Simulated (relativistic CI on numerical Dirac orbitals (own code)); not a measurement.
Inner-shell lines of Og109+

These numbers are calculated, not measured: Dirac-Coulomb-Breit CI, separate exchange-only KLI orbitals for each configuration, model QED (radiative potential, 1s self-energy scaled to tabulated hydrogen-like ionisation energies up to Z = 110 and extrapolated), valence Slater integrals scaled by 0.9 (own radial code, finite nucleus).

Configurations in the expansion: 1s2.2s2.2p5, 1s.2s2.2p6, 1s.2s2.2p5.3p, 1s2.2s.2p6, 1s.2s.2p6.3p. Levels of other configurations are missing.

The table holds the strongest lines. The upper levels have an inner-shell vacancy. Auger decay, open to those above the ionisation limit, is not computed, and radiative decays to configurations outside the model are missing too. Absolute energies can be off by a few tenths of a per cent, and at this charge the scaling can make term splittings too narrow, so close lines can change order. LS names give the leading component, which can be well under half, for lower levels too. Brackets number the levels in order of energy.

```
    λ (Å)                      Upper                    Lower   A (s⁻¹)  gA (s⁻¹)
0.0703695      1s.2s2.2p6 2S_1/2 [4]  1s2.2s2.2p5 2P°_1/2 [2]  1.23e+17  2.45e+17
0.0648452      1s.2s2.2p6 2S_1/2 [4]  1s2.2s2.2p5 2P°_3/2 [1]  1.66e+17  3.32e+17
0.0586549   1s.2s2.2p5.3p 2D_5/2 [5]  1s2.2s2.2p5 2P°_3/2 [1]  1.33e+16  7.96e+16
0.0586454   1s.2s2.2p5.3p 4P_3/2 [6]  1s2.2s2.2p5 2P°_3/2 [1]  1.14e+16  4.56e+16
0.0586357  1s.2s.2p6.3p 4P°_3/2 [18]    1s2.2s.2p6 2S_1/2 [3]  1.30e+16  5.21e+16
0.0586341   1s.2s2.2p5.3p 2P_1/2 [7]  1s2.2s2.2p5 2P°_3/2 [1]  1.34e+16  2.69e+16
0.0585245  1s.2s2.2p5.3p 4D_3/2 [16]  1s2.2s2.2p5 2P°_1/2 [2]  1.34e+16  5.35e+16
 0.058479  1s.2s.2p6.3p 2P°_1/2 [21]    1s2.2s.2p6 2S_1/2 [3]  9.46e+15  1.89e+16
0.0584045  1s.2s2.2p5.3p 4D_1/2 [19]  1s2.2s2.2p5 2P°_1/2 [2]  1.13e+16  2.26e+16
0.0574485  1s.2s2.2p5.3p 2P_3/2 [10]  1s2.2s2.2p5 2P°_3/2 [1]  1.63e+16  6.52e+16
0.0574452  1s.2s2.2p5.3p 4P_5/2 [11]  1s2.2s2.2p5 2P°_3/2 [1]  1.28e+16  7.68e+16
 0.057439  1s.2s2.2p5.3p 2P_1/2 [12]  1s2.2s2.2p5 2P°_3/2 [1]  2.60e+16  5.20e+16
0.0574313  1s.2s2.2p5.3p 2D_5/2 [13]  1s2.2s2.2p5 2P°_3/2 [1]  1.94e+16  1.16e+17
 0.057427  1s.2s2.2p5.3p 2P_3/2 [14]  1s2.2s2.2p5 2P°_3/2 [1]  1.60e+16  6.39e+16
0.0574226  1s.2s.2p6.3p 2P°_3/2 [27]    1s2.2s.2p6 2S_1/2 [3]  2.02e+16  8.09e+16
0.0574186  1s.2s.2p6.3p 2P°_1/2 [28]    1s2.2s.2p6 2S_1/2 [3]  3.26e+16  6.52e+16
0.0573127  1s.2s2.2p5.3p 2D_3/2 [23]  1s2.2s2.2p5 2P°_1/2 [2]  1.95e+16  7.79e+16
0.0573099  1s.2s2.2p5.3p 2P_1/2 [24]  1s2.2s2.2p5 2P°_1/2 [2]  3.24e+16  6.47e+16
0.0572817  1s.2s.2p6.3p 2P°_3/2 [29]    1s2.2s.2p6 2S_1/2 [3]  1.22e+16  4.87e+16
0.0572151  1s.2s2.2p5.3p 2D_3/2 [25]  1s2.2s2.2p5 2P°_1/2 [2]  1.29e+16  5.16e+16
```

Cost: the run behind this took 0.32 s of wall time on one thread (processor not recorded).
